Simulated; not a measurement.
**Which isomer of C4H2B− gives these data?**

These gas-phase data were calculated for one isomer of C4H2B− at PBE0-D3(BJ)/def2-SVPD (harmonic, unscaled wavenumbers; equilibrium rotational constants with average atomic masses):

```
rotational constants            : 232.9, 2.247, 2.226 GHz
all wavenumbers above 1500 cm⁻¹ : 2546, 2495, 2201, 2026
```

Candidates:

(1) `BC#CC#[C-]`, a singlet
(2) `[C-]#CBC#C`, a singlet
(3) `[C-]#CC1=CB1`, a singlet
(4) `[C-]#CB1C=C1`, a singlet

Task: Which structure fits?

Result: Candidate (1). No mode falls between 3300 and 3560 cm⁻¹, where the ≡C–H stretch of (2) would stand. The band at 2546 cm⁻¹ lies where the B–H stretch is expected; (4) has no mode between 2350 and 2900 cm⁻¹. No mode falls between 2750 and 3290 cm⁻¹, where the C–H stretch of (3) would stand.

The same quantities for all candidates:

|  | rotational constants (GHz) | wavenumbers above 1500 cm⁻¹ | E above the lowest, PBE0-D3(BJ)/def2-SVPD (kcal/mol) |
| --- | --- | --- | --- |
| (1) | 232.9, 2.247, 2.226 | 2546, 2495, 2201, 2026 | 2.8 |
| (2) | 28.87, 2.565, 2.356 | 3470, 2476, 2139, 2044 | 6.5 |
| (3) | 28.29, 3.514, 3.126 | 3192, 2656, 2087, 1602 | 2.8 |
| (4) | 33.08, 3.051, 2.794 | 3161, 3129, 2079, 1594 | 0.0 |

Programs: an electronic-structure code.

Cost: 8 timed runs behind this (inputs of 7 atoms) needed 8.1 to 55 s of wall time each (median 31 s), on 2 threads of Arm Neoverse V1. Launch command: `dft run input.yaml --threads 2 --pin off --max-ram 4350MiB --events-out events.jsonl --progress --plain --runs-dir runs`. The hosts were shared with other jobs. The program was a development build.
